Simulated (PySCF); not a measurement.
Match the calculated data to a structure.

All candidates are C5H9ClSi.

| technique | computed result |
| --- | --- |
| 13C NMR | chemical shifts (computed TMS as zero) by class: 137.0 (1 C), 133.2 (1 C), 27.0 (1 C), 19.6 (1 C), 15.4 (1 C) ppm [GIAO PBE0/pcSseg-1] |
| Polarisability | 94.2 au [B3LYP/def2-SVPD] |
| UV, strongest line | among the 8 lowest singlet transitions: S2 at 6.70 eV (185 nm, f = 0.061) [TDDFT B3LYP/def2-SVPD] |
| UV, first state | lowest singlet excitation: 6.18 eV (201 nm, f = 0.013) [TDDFT B3LYP/def2-SVPD] |
| Rotational structure | rotational constants A, B, C: 3.648, 1.165, 0.950 GHz [GFN2-xTB] |
| NMR, other nuclei | isotropic shieldings of nuclei other than C and H, by class: 348 (1 Si), 971 (1 Cl) ppm [GIAO PBE0/pcSseg-1] |

Gas-phase values; electronic properties from PySCF, density fitting. Levels stand in brackets. The structure is a single GFN2-xTB conformer in the gas phase; no vibrational or solvent corrections. NMR classes are plain means over equivalent atoms (diastereotopic ones count apart unless rotation or inversion swaps them), as if these changed places fast.

Question: Which candidate is it?
A. `[SiH3][C@@H]1CC=C[C@H]1Cl`
B. `C#C[C@](C)(Cl)[SiH2]C`
C. `Cl[Si@@H]1CC=CCC1`
D. `ClC[SiH]1CC=CC1`
E. `ClC1=C[SiH2]CCC1`

Answer: C. It is `Cl[Si@@H]1CC=CCC1`. Numbering: `[Cl:1][Si@@H:2]1[CH2:3][CH:4]=[CH:5][CH2:6][CH2:7]1`. Its formula, C5H9ClSi, gives 2 degrees of unsaturation: 1 ring and 1 π bond in the structure found. 5 carbons fall into 5 classes; from least to most shielded: alkene CH carbon [C5] (137.0 ppm), alkene CH carbon [C4] (133.2 ppm), allylic carbon [C6] (27.0 ppm), ring sp3 carbon bound to silicon [C3] (19.6 ppm), ring sp3 carbon bound to silicon [C7] (15.4 ppm). The other shieldings belong to: 348 ppm, chlorine-bound silicon [Si2]; 971 ppm, silicon-bound chlorine [Cl1]. The optimised geometry has point group C1 and is an asymmetric top.

The others, at the same levels:
- `[SiH3][C@@H]1CC=C[C@H]1Cl` fails: its computed 13C shifts are 144.4 (1 C), 140.6 (1 C), 74.0 (1 C), 37.9 (1 C), 33.0 (1 C) ppm, rotational constant A is 2.701 GHz (against 3.648 GHz) and smallest rotational constant is 1.052 GHz (against 0.950 GHz).
- `ClC[SiH]1CC=CC1` fails: it has 3 carbon classes against 5; its computed 13C shifts are 138.2 (2 C), 31.9 (1 C), 19.1 (2 C) ppm, rotational constant A is 4.217 GHz (against 3.648 GHz) and smallest rotational constant is 0.847 GHz (against 0.950 GHz).
- `C#C[C@](C)(Cl)[SiH2]C` fails: its computed 13C shifts are 90.4 (1 C), 84.9 (1 C), 51.6 (1 C), 32.2 (1 C), -8.1 (1 C) ppm, lowest singlet excitation is 5.42 eV (229 nm, f = 0.005) (against 6.18 eV) and strongest line among the 8 lowest singlet transitions is S7 at 7.03 eV (176 nm, f = 0.087) (against S2 at 6.70 eV).
- `ClC1=C[SiH2]CCC1` fails: its computed 13C shifts are 164.0 (1 C), 121.2 (1 C), 41.7 (1 C), 27.5 (1 C), 7.6 (1 C) ppm, rotational constant A is 3.379 GHz (against 3.648 GHz) and smallest rotational constant is 0.895 GHz (against 0.950 GHz).

Each candidate is one conformer, not necessarily the lowest. Dipoles, sizes and rotational constants follow the conformer. The torsions of the flexible species, by atom-mapped SMILES:
- `[CH:1]#[C:2][C@:3]([CH3:4])([Cl:5])[SiH2:6][CH3:7]`: C2–C3–Si6–C7 55°

The conformers of `Cl[Si@@H]1CC=CCC1`, `[SiH3][C@@H]1CC=C[C@H]1Cl`, `ClC[SiH]1CC=CC1` and `ClC1=C[SiH2]CCC1` aren't listed.

Time and hardware: 10 timed runs behind this (inputs of 16 atoms) took 18 to 89 s of wall time each (median 47 s), on one thread of various Arm Neoverse and Intel Xeon processors. Of these: TDDFT PBE0/def2-SVPD, 24 s; PBE0/pcSseg-1 NMR shielding (5 runs), 18 to 48 s each; TDDFT B3LYP/def2-SVPD (2 runs), 78 to 86 s each. This isn't a like-for-like benchmark. The hosts were shared with other jobs, which can slow a run.
